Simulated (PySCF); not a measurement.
Isomers of C3H11NO2Si2, mass 149.033 u with the commonest isotopes. The calculation used PBE0/pcSseg-1 in PySCF (dipole) on a GFN2-xTB geometry, gas phase. One conformer each, none proved a minimum here; rigid rotors.

Question: Order these by rotational constant B, largest first.
A. `[CH2:1]=[N:2][CH2:3][SiH2:4][Si@H:5]([OH:6])[O:7][CH3:8]` with C1–N2–C3–Si4 -109°, N2–C3–Si4–Si5 -37°, C3–Si4–Si5–O6 -12°, Si4–Si5–O6–H 36°, Si4–Si5–O7–C8 172°
B. `[CH3:1][O:2][CH2:3][C:4](=[O:5])[NH:6][SiH2:7][SiH3:8]` with C1–O2–C3–C4 -78°, O2–C3–C4–O5 155°, C3–C4–N6–Si7 -179°, C4–N6–Si7–Si8 1°
C. `[CH3:1][O:2][SiH2:3][O:4]/[CH:5]=[CH:6]\[SiH2:7][NH2:8]` with C1–O2–Si3–O4 -176°, O2–Si3–O4–C5 -58°, Si3–O4–C5–C6 -176°, C5–C6–Si7–N8 173°, C6–Si7–N8–H 47° and -176°
D. `[NH2:1][Si@@H:2]1[O:3][CH2:4][CH2:5][SiH2:6][CH2:7][O:8]1` with H–N1–Si2–O3 -61° and 165°, N1–Si2–O3–C4 -66°, Si2–O3–C4–C5 -86°, O3–C4–C5–Si6 69°, C4–C5–Si6–C7 -59°
E. `[NH2:1][Si@H:2]([CH2:3][SiH3:4])[CH2:5][O:6][CH:7]=[O:8]` with H–N1–Si2–C3 175° and -50°, N1–Si2–C3–Si4 59°, N1–Si2–C5–O6 -105°, Si2–C5–O6–C7 44°, C5–O6–C7–O8 -2°
F. `[CH3:1][O:2][SiH2:3][O:4]/[CH:5]=[CH:6]/[SiH2:7][NH2:8]` with C1–O2–Si3–O4 -173°, O2–Si3–O4–C5 -66°, Si3–O4–C5–C6 4°, C5–C6–Si7–N8 5°, C6–Si7–N8–H -67° and 70°
G. `[CH3:1][C:2](=[O:3])[O:4][SiH2:5][CH2:6][NH:7][SiH3:8]` with C1–C2–O4–Si5 180°, C2–O4–Si5–C6 179°, O4–Si5–C6–N7 180°, Si5–C6–N7–Si8 -88°

Answer: D (1231 MHz), A (789.8 MHz), B (745.1 MHz), E (664.5 MHz), F (516.8 MHz), G (488.4 MHz), C (474.9 MHz).

Question: Order these by out-of-plane moment Σ m c² = (Ia + Ib − Ic)/2, largest first.
A. `[CH3:1][O:2][CH2:3][C:4](=[O:5])[NH:6][SiH2:7][SiH3:8]` with C1–O2–C3–C4 -78°, O2–C3–C4–O5 155°, C3–C4–N6–Si7 -179°, C4–N6–Si7–Si8 1°
B. `[CH3:1][O:2][SiH2:3][O:4]/[CH:5]=[CH:6]\[SiH2:7][NH2:8]` with C1–O2–Si3–O4 -176°, O2–Si3–O4–C5 -58°, Si3–O4–C5–C6 -176°, C5–C6–Si7–N8 173°, C6–Si7–N8–H 47° and -176°
C. `[CH2:1]=[N:2][CH2:3][SiH2:4][Si@H:5]([OH:6])[O:7][CH3:8]` with C1–N2–C3–Si4 -109°, N2–C3–Si4–Si5 -37°, C3–Si4–Si5–O6 -12°, Si4–Si5–O6–H 36°, Si4–Si5–O7–C8 172°
D. `[CH3:1][C:2](=[O:3])[O:4][SiH2:5][CH2:6][NH:7][SiH3:8]` with C1–C2–O4–Si5 180°, C2–O4–Si5–C6 179°, O4–Si5–C6–N7 180°, Si5–C6–N7–Si8 -88°
E. `[NH2:1][Si@@H:2]1[O:3][CH2:4][CH2:5][SiH2:6][CH2:7][O:8]1` with H–N1–Si2–O3 -61° and 165°, N1–Si2–O3–C4 -66°, Si2–O3–C4–C5 -86°, O3–C4–C5–Si6 69°, C4–C5–Si6–C7 -59°
F. `[NH2:1][Si@H:2]([CH2:3][SiH3:4])[CH2:5][O:6][CH:7]=[O:8]` with H–N1–Si2–C3 175° and -50°, N1–Si2–C3–Si4 59°, N1–Si2–C5–O6 -105°, Si2–C5–O6–C7 44°, C5–O6–C7–O8 -2°
G. `[CH3:1][O:2][SiH2:3][O:4]/[CH:5]=[CH:6]/[SiH2:7][NH2:8]` with C1–O2–Si3–O4 -173°, O2–Si3–O4–C5 -66°, Si3–O4–C5–C6 4°, C5–C6–Si7–N8 5°, C6–Si7–N8–H -67° and 70°

Answer: E (45.79 u·Å²), A (40.48 u·Å²), F (37.42 u·Å²), D (35.41 u·Å²), C (34.55 u·Å²), B (31.66 u·Å²), G (24.51 u·Å²).

Question: Order these by rotational constant C, smallest first.
A. `[NH2:1][Si@@H:2]1[O:3][CH2:4][CH2:5][SiH2:6][CH2:7][O:8]1` with H–N1–Si2–O3 -61° and 165°, N1–Si2–O3–C4 -66°, Si2–O3–C4–C5 -86°, O3–C4–C5–Si6 69°, C4–C5–Si6–C7 -59°
B. `[NH2:1][Si@H:2]([CH2:3][SiH3:4])[CH2:5][O:6][CH:7]=[O:8]` with H–N1–Si2–C3 175° and -50°, N1–Si2–C3–Si4 59°, N1–Si2–C5–O6 -105°, Si2–C5–O6–C7 44°, C5–O6–C7–O8 -2°
C. `[CH3:1][O:2][SiH2:3][O:4]/[CH:5]=[CH:6]/[SiH2:7][NH2:8]` with C1–O2–Si3–O4 -173°, O2–Si3–O4–C5 -66°, Si3–O4–C5–C6 4°, C5–C6–Si7–N8 5°, C6–Si7–N8–H -67° and 70°
D. `[CH2:1]=[N:2][CH2:3][SiH2:4][Si@H:5]([OH:6])[O:7][CH3:8]` with C1–N2–C3–Si4 -109°, N2–C3–Si4–Si5 -37°, C3–Si4–Si5–O6 -12°, Si4–Si5–O6–H 36°, Si4–Si5–O7–C8 172°
E. `[CH3:1][O:2][CH2:3][C:4](=[O:5])[NH:6][SiH2:7][SiH3:8]` with C1–O2–C3–C4 -78°, O2–C3–C4–O5 155°, C3–C4–N6–Si7 -179°, C4–N6–Si7–Si8 1°

Answer: C (468.6 MHz), B (604.2 MHz), E (653.1 MHz), D (671.9 MHz), A (909.4 MHz).

```
               SMILES  point group  Ia (u·Å²)  Ib (u·Å²)  Ic (u·Å²)      κ  μa (D)  μb (D)  μc (D)
CO[SiH2]O/C=C/[SiH2]N           C1     149.61     977.82    1078.40  -0.97    1.91    0.40    0.24
CO[SiH2]O/C=C\[SiH2]N           C1      96.25    1064.09    1097.02  -0.99    1.95    0.57    0.32
N[Si@H](C[SiH3])COC=O           C1     150.70     760.57     836.43  -0.96    0.54    1.02    0.36
CC(=O)O[SiH2]CN[SiH3]           C1     108.70    1034.67    1072.55  -0.99    0.06    1.86    0.25
N[Si@@H]1OCC[SiH2]CO1           C1     236.88     410.40     555.70  -0.47    0.17    0.34    0.33
C=NC[SiH2][Si@H](O)OC           C1     181.40     639.87     752.18  -0.89    1.75    0.13    0.29
COCC(=O)N[SiH2][SiH3]           C1     176.54     678.27     773.85  -0.92    2.52    1.66    0.28
```

Time and hardware: 7 timed runs behind this (PBE0/pcSseg-1 NMR shielding; inputs of 19 atoms) took 55 to 80 s of wall time each (median 63 s), on one thread of Arm Neoverse N1 or Arm Neoverse V1. The hosts were shared with other jobs.
